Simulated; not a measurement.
Reactions of CH7ClOSi2 (`[SiH3]CO[SiH2]Cl`).

Program: an electronic-structure code. Geometries: PBE0-D4/def2-TZVP. ΔE: electronic, gas phase. CBS: MP2 limit from def2 TZ/QZ plus the TZ coupled-cluster correction, frozen cores. This one scheme is used for every species, atoms too. Open shells (•) are unrestricted, without spin–orbit coupling. Spin–orbit coupling would lower the free atoms: a little for C, Cl, O, Si. One conformer a species, not always the lowest.

```tsv
reaction	CCSD(T)/CBS(def2) (kJ/mol)
`[SiH3]CO[SiH2]Cl` + NH₃ → `N[SiH2]OC[SiH3]` + HCl	?
`[SiH3]CO[SiH2]Cl` → C• + Cl• + 7 H• + O• + 2 Si•	4066
`[SiH3]CO[SiH2]Cl` + H–F → `F[SiH2]OC[SiH3]` + HCl	-41
`[SiH3]CO[SiH2]Cl` + `O[SiH2][SiH2]O` → `O[SiH2][SiH2]O[SiH3]` + `CO[SiH2]Cl`	-120
```

Task: Fill in the missing values. (Estimate.)

Result: The calculation gave: `[SiH3]CO[SiH2]Cl` + NH₃ → `N[SiH2]OC[SiH3]` + HCl: +47.5 kJ/mol.

Largest T1 diagnostic: 0.012, for `O[SiH2][SiH2]O[SiH3]`.

Wall times of runs on species here: PBE0-D4/def2-TZVP vibrational analysis (6 runs), 1.2 s to 4 min each. They ran on 2 to 4 threads of AMD EPYC 7R13 or Arm Neoverse V1 (where recorded). Some shared hosts; development build.
